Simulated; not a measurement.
Reactions of C2H5ClOSSi (`CSC1O[SiH]1Cl`).

Isolated molecules relaxed with PBE0-D4/def2-TZVP; ΔE leaves out vibrations. CBS: MP2 limit from def2 TZ/QZ plus the TZ coupled-cluster correction, frozen cores. This one scheme is used for every species, atoms too. DFT in def2-TZVPP. B3LYP here is the variant with VWN-RPA as its local correlation; programs differ in this. Open shells (•) are unrestricted, without spin–orbit coupling. Spin–orbit coupling would lower the free atoms: a little for C, Cl, O, S, Si. Each species was taken in one conformer, which may not be the lowest.

```json
{"reaction": "`CS[C@H]1O[Si@@H]1Cl` → `C[Si](S)(Cl)C=O`", "CCSD(T)/CBS(def2) (kJ/mol)": "-115"}
{"reaction": "`CS[C@H]1O[Si@@H]1Cl` → `OC[Si]1(Cl)CS1`", "CCSD(T)/CBS(def2) (kJ/mol)": "-51"}
{"reaction": "`CS[C@H]1O[Si@@H]1Cl` → `C[SiH](Cl)OC=S`", "CCSD(T)/CBS(def2) (kJ/mol)": "-141"}
{"reaction": "`CS[C@H]1O[Si@@H]1Cl` + H₂ → `Cl[SiH]1CO1` + CH₃SH", "CCSD(T)/CBS(def2) (kJ/mol)": "-39"}
{"reaction": "`CS[C@H]1O[Si@@H]1Cl` → 2 C• + Cl• + 5 H• + O• + S• + Si•", "CCSD(T)/CBS(def2) (kJ/mol)": "?"}
```

(1) Fill in the missing values. (Best estimate.)

Largest T1 diagnostic: 0.014, for `C[SiH](Cl)OC=S`.

Results:

(1) Computed: `CS[C@H]1O[Si@@H]1Cl` → 2 C• + Cl• + 5 H• + O• + S• + Si•: +4017.9 kJ/mol.

Wall-clock times of runs on species here (2 to 11 atoms): PBE0-D4/def2-TZVPP single point (7 runs), 0.05 to 31 s each; CCSD(T)/def2-TZVPP single point (7 runs), 0.1 s to 9.1 min each. They ran on 2 to 4 threads of various Arm Neoverse and Intel Xeon processors (where recorded). Some hosts were shared, so the times are rough. The program was a development build.
